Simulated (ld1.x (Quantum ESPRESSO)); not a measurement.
Configuration tests for Pu (TM)

```json
{"Element": "Pu", "Generator": "ld1.x (Quantum ESPRESSO) 7.5", "Type": "norm-conserving Troullier–Martins (Kleinman–Bylander form)", "Functional": "LDA (PZ)", "Relativity": "fully relativistic", "Frozen core": "[Xe] 4f14 5d10", "Valence charge": "16", "Reference configuration": "5f6 6s2 6p6 6d0 7s0 7p0 (charge +2)", "Partial waves": "6p (bound): rc 3.10 bohr; 6d (bound, empty): rc 2.25 bohr; 5f (bound): rc 1.40 bohr; 6s (bound): rc 1.80 bohr", "Local potential": "the s channel", "Core correction": "none"}
```

Open shells are filled in proportion to 2j + 1 (rel_dist='average').

Energies are relative to the spin-unpolarised reference configuration 5f6 6s2 6p6 6d0 7s0 7p0; without spin polarisation the order of configurations can differ from experiment. Not all tests gave a result: 1 of 7 tests not solved or not reliable.

```
  valence configuration  charge  ΔE all-electron (eV)  error AE − PS (meV)
5f6 6s2 6p6 6d0 7s1 7p0      +1               -11.996                 +268
5f5 6s2 6p6 6d0 7s0 7p0      +3                21.673                  +52
5f6 6s2 6p6 6d0 7s1 7p1       0               -15.522                 +273
5f6 6s1 6p6 6d0 7s2 7p0      +1                35.542                 +760
5f7 6s2 6p6 6d0 7s0 7p0      +1                -9.751                  +21
5f6 6s2 6p6 6d0 7s0 7p1      +1                -8.041                  +89
```

Levels in the configuration 5f6 6s2 6p6 6d0 7s1 7p0:

```tsv
level	all-electron (eV)	pseudo (eV)
5f j=5/2	-8.816	-8.657
5f j=7/2	-7.793	-7.638
6s j=1/2	-55.259	-55.106
6p j=1/2	-36.402	-36.263
6p j=3/2	-26.432	-26.303
7s j=1/2	-9.234	-9.426
```

An occupied level of the Bessel-basis test differs from the generator's by 0.87 Ry, so cutoffs and ghosts were not judged.

Run time: the calculation behind this took 3.6 s on one thread (processor not recorded).
